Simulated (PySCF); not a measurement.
CH$_{2}$O$_{2}$, charge +1, doublet, at a GFN2-xTB geometry (a state made from the parent by changing its charge; the spin is typed, not shown lowest), atoms displaced at random by about 0.02 Å a coordinate.

The PySCF input:
```python
from pyscf import gto, scf, dft
from pyscf.geomopt import geometric_solver

mol = gto.Mole()
mol.atom = '''
    O     0.820383   -0.744081   -0.067921
    C    -0.235121   -0.143152    0.025255
    O    -0.718836    0.946058    0.059366
    H     1.730049   -0.263914   -0.040052
    H    -1.113668   -0.957358   -0.000264
'''
mol.basis = 'sto-3g'
mol.charge = 1
mol.spin = 1
mol.verbose = 3
mol.build()

def method(m):
    mf = dft.UKS(m)
    mf.xc = 'pbe0'
    return mf

conv, mol_eq = geometric_solver.kernel(method(mol), maxsteps=100)
print('optimisation converged:', conv)
print(mol_eq.tostring(format='xyz'))
mf = method(mol_eq)
mf.kernel()
```

**Question.** Give the HOMO energy at the level PBE0/STO-3G run with PySCF.

**Answer.** -16.05 eV

**Question.** Give the nuclear repulsion energy at the level PBE0/STO-3G.

**Answer.** 66.5912 Eh

**Question.** What is the computed <S^2> (PBE0/STO-3G)?

**Answer.** 0.759

**Question.** Predict the number of basis functions from PBE0/STO-3G.

**Answer.** 17

**Question.** What Mulliken (on the basis functions themselves) charges in atom order does PBE0/STO-3G give?

**Answer.** O1 -0.06, C2 0.27, O3 0.17, H4 0.36, H5 0.26

These values belong to the state on which the SCF converged, which isn't shown to be the lowest.
